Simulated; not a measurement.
Coupled-cluster diagnostics for TiS2.

Geometry of the singlet (PBE0-D4/def2-TZVP):

```xyz
3

Ti   -0.379    0.011   -0.655
S    -1.304    0.038    1.191
S     1.682   -0.048   -0.536
```

Correlated methods freeze 15 core orbitals; core or outer-core shells of Ti are correlated, in sets that lack core-valence functions. In CCSD on the charge 1 doublet the largest single amplitude is 0.54, so its Hartree–Fock determinant may place the open shell otherwise than the density functionals do. At PBE0-D4/def2-TZVP a singlet of charge 0 lies 0.86 eV below the triplet, each at its own geometry. At PBE0-D4/def2-TZVP a singlet of charge 0 lies 2.55 eV below the quintet, each at its own geometry. The structure comes from a short search, and lower isomers may exist.

Geometry of the charge 0 triplet (PBE0-D4/def2-TZVP):

```xyz
3

Ti   -0.137    0.977   -0.187
S     1.141   -0.538   -0.957
S    -1.003   -0.439    1.144
```

Geometry of the charge 0 quintet (PBE0-D4/def2-TZVP):

Cartesian coordinates in Å:
```
Ti 0.308 0.145 0.166
S 0.770 0.306 -2.125
S -1.078 -0.451 1.959
```

**Question.** Estimate the CCSD(T) correlation energy, the shares of MP2 and (T), T1 and the reference's ⟨S²⟩ for: charge 0, singlet, own geometry in def2-TZVPP; charge 0, singlet, own geometry in def2-TZVPD; charge 0, triplet, own geometry in def2-TZVPP; charge 0, quintet, own geometry in def2-TZVPP; charge 1, doublet, vertical in def2-TZVPP; charge -1, doublet, vertical in def2-TZVPD; and the rough time on 4 threads of Arm Neoverse V1 on a shared host.

**Answer.** 
| state | basis | correlation (eV) | MP2 share (%) | (T) share (%) | T1 | ⟨S²⟩ (pure) | wall time | remarks |
| --- | --- | --- | --- | --- | --- | --- | --- | --- |
| charge 0, singlet, own geometry | def2-TZVPP | -23.309 | 94.9 | 8.1 | 0.044 | 0.00 (0.00) | 9 s | restricted SCF unstable |
| charge 0, singlet, own geometry | def2-TZVPD | -21.891 | 95.2 | 8.2 | 0.041 | 0.00 (0.00) | 7 s | restricted SCF unstable |
| charge 0, triplet, own geometry | def2-TZVPP | -21.660 | 89.1 | 6.8 | 0.053 | 2.15 (2.00) | 25 s | large T1 (0.053), spin-contaminated (⟨S²⟩ 2.15) |
| charge 0, quintet, own geometry | def2-TZVPP | -18.542 | 86.5 | 4.1 | 0.029 | 6.03 (6.00) | 1.8 min | – |
| charge 1, doublet, vertical | def2-TZVPP | -21.487 | 82.8 | 7.8 | 0.109 | 1.61 (0.75) | 22 s | flagged by the program, large T1 (0.109), spin-contaminated (⟨S²⟩ 1.61) |
| charge -1, doublet, vertical | def2-TZVPD | -21.067 | 89.9 | 6.7 | 0.112 | 0.80 (0.75) | 22 s | large T1 (0.112) |
Customary marks for T1 are 0.02 (closed shells), 0.045 (open shells) and about 0.05 (3d metals). T1 exceeds 0.02 in 6 of 6 rows and 0.045 in 3; the higher it lies, the less the single-reference result can be trusted.
